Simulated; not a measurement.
Values are calculated unless marked as measured or tabulated.
Exchange energies: the exact (Fock) value of the Kohn-Sham orbitals and density-functional approximations, in hartree. Species: Al2+ [Ne] 3s1; Se32+ [He]; Ac2+ [Rn] 7s1; Ne [Ne]. Code: a radial shooting solver on a logarithmic mesh with Libxc functionals. Model: non-relativistic Kohn-Sham, exchange-only PBE, spin-polarised, spherical densities, point nucleus. Every spin shell is full or empty, so the densities are truly spherical. Functionals are evaluated on that one density, not self-consistently.

functional,Al2+,Se32+,Ac2+,Ne
exact,-17.6409,-21.0150,-408.021,-12.0195
LDA,-16.143,-18.030,-393.04,-10.976
B88,-17.653,-20.841,-408.11,-12.078
PBE,-17.552,-20.585,-406.48,-12.008
PW91,-17.624,-20.648,-408.03,-12.057
PW86,-17.757,-20.951,-406.13,-12.163
OPTX,-17.647,-20.894,-416.03,-12.060
WC,-17.346,-20.174,-405.44,-11.851
B86b,-17.669,-20.784,-407.83,-12.092
G96,-17.667,-20.937,-409.78,-12.082
EV93,-17.936,-21.804,-405.63,-12.319
Tao-Mo,-17.649,-21.022,-404.47,-12.091
MVS,-17.615,-21.021,-408.10,-12.047

Time and hardware: 4 timed runs behind this needed 0.08 to 0.46 s of wall time each, on one thread (processor not recorded).
